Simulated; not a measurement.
Values are calculated unless marked as measured or tabulated.
Tb+, configuration [Kr] 4d10 4f11 5s2 5p4 6s1 (not the ground configuration).

Level of theory: non-relativistic Kohn-Sham, PBE, spin-polarised, spherical densities, point nucleus; open shells are filled with parallel spins first (spin-orbit coupling, left out, can overturn this in heavy ions); relativity is left out, which matters for an element this heavy (a radial shooting solver on a logarithmic mesh with Libxc functionals).

Energy parts (eV):
total: -305531.91
kinetic: 305441.85
electron-nucleus: -725688.48
Hartree: 121411.52
exchange-correlation: -6696.80

Orbitals (lengths in bohr, moments of r in powers of bohr):
1s up: occ. 1; eigenvalue (eV) -48624.23; <1/r> 64.46; <r^4> 1.337e-06
1s down: occ. 1; eigenvalue (eV) -48624.10; <1/r> 64.46; <r^4> 1.337e-06
2s up: occ. 1; eigenvalue (eV) -7763.402; <1/r> 15.00; <r^4> 0.0002247
2s down: occ. 1; eigenvalue (eV) -7763.307; <1/r> 15.00; <r^4> 0.0002247
2p up: occ. 3; eigenvalue (eV) -7392.422; <1/r> 15.02; <r^4> 0.0001431
2p down: occ. 3; eigenvalue (eV) -7392.299; <1/r> 15.02; <r^4> 0.0001431
3s up: occ. 1; eigenvalue (eV) -1710.123; <1/r> 5.669; <r^4> 0.008313
3s down: occ. 1; eigenvalue (eV) -1708.822; <1/r> 5.672; <r^4> 0.008300
3p up: occ. 3; eigenvalue (eV) -1544.212; <1/r> 5.610; <r^4> 0.007589
3p down: occ. 3; eigenvalue (eV) -1543.004; <1/r> 5.613; <r^4> 0.007574
3d up: occ. 5; eigenvalue (eV) -1235.115; <1/r> 5.513; <r^4> 0.005444
3d down: occ. 5; eigenvalue (eV) -1234.223; <1/r> 5.515; <r^4> 0.005429
4s up: occ. 1; eigenvalue (eV) -330.7308; <1/r> 2.409; <r^4> 0.2081
4s down: occ. 1; eigenvalue (eV) -328.2470; <1/r> 2.408; <r^4> 0.2079
4p up: occ. 3; eigenvalue (eV) -265.5892; <1/r> 2.313; <r^4> 0.2396
4p down: occ. 3; eigenvalue (eV) -263.0933; <1/r> 2.312; <r^4> 0.2391
4d up: occ. 5; eigenvalue (eV) -149.3639; <1/r> 2.099; <r^4> 0.3484
4d down: occ. 5; eigenvalue (eV) -146.8219; <1/r> 2.100; <r^4> 0.3469
4f up: occ. 7; eigenvalue (eV) -8.8968; <1/r> 1.469; <r^4> 6.196
4f down: occ. 4; eigenvalue (eV) -6.1913; <1/r> 1.459; <r^4> 8.459
5s up: occ. 1; eigenvalue (eV) -46.9696; <1/r> 0.9027; <r^4> 8.246
5s down: occ. 1; eigenvalue (eV) -43.9974; <1/r> 0.8976; <r^4> 8.555
5p up: occ. 3; eigenvalue (eV) -30.2637; <1/r> 0.7888; <r^4> 14.67
5p down: occ. 1; eigenvalue (eV) -27.4923; <1/r> 0.7786; <r^4> 15.81
5d up: occ. 0; eigenvalue (eV) -8.1837; <1/r> 0.4827; <r^4> 140.2
5d down: occ. 0; eigenvalue (eV) -6.3760; <1/r> 0.4508; <r^4> 189.2
6s up: occ. 1; eigenvalue (eV) -8.6470; <1/r> 0.3174; <r^4> 452.2
6s down: occ. 0; eigenvalue (eV) -7.4599; <1/r> 0.3115; <r^4> 486.7
6p up: occ. 0; eigenvalue (eV) -5.7660; <1/r> 0.2578; <r^4> 1036
6p down: occ. 0; eigenvalue (eV) -4.6636; <1/r> 0.2525; <r^4> 1199

The highest occupied level is 4f down at -6.191 eV. The configuration is held as typed, so some empty levels lie below it. The electron density at the nucleus is 1.956e+05 e/bohr^3. The density falls to 0.001 e/bohr^3 at r = 4.60 bohr. The spin density at the nucleus is 7.288 e/bohr^3 (1s -0.217, 2s -0.101, 3s -1.828, 4s 0.485, 5s 0.846, 6s 8.103). Spin moment in Bohr magnetons: 6. Virial ratio -V/T = 2.00029.

Time and hardware: the run behind this took 0.35 s (wall time) on one thread (processor not recorded).
